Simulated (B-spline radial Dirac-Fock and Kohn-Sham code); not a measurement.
**K-line shifts caused by a second vacancy in Bh⁹⁵⁺**

System: Bh⁹⁵⁺ in the configuration 1s2 2s2 2p6 3s2 (predicted ground configuration).

The computed values come from a radial atomic solver: Dirac-Fock ΔSCF + Breit + QED. Each two-hole energy is an average over J within one jj subconfiguration, not an observable level; in light atoms, where LS coupling holds, the j-resolved values are not observed lines, and for a K spectator the Kα1 hypersatellite is nearly forbidden. Correlation energy is missing from these numbers.

Lines without a spectator: Kα2 (K-L2) 136614.4 eV, Kα1 (K-L3) 145121.3 eV. Shifts in eV with one spectator hole (a dash: not computed, or left out as unreliable):

```tsv
spectator hole	Kα2	Kα1
K (1s)	+1891.5	+2249.1
L2 (2p1/2)	+308.7	+488.2
L3 (2p3/2)	+130.6	+184.4
```
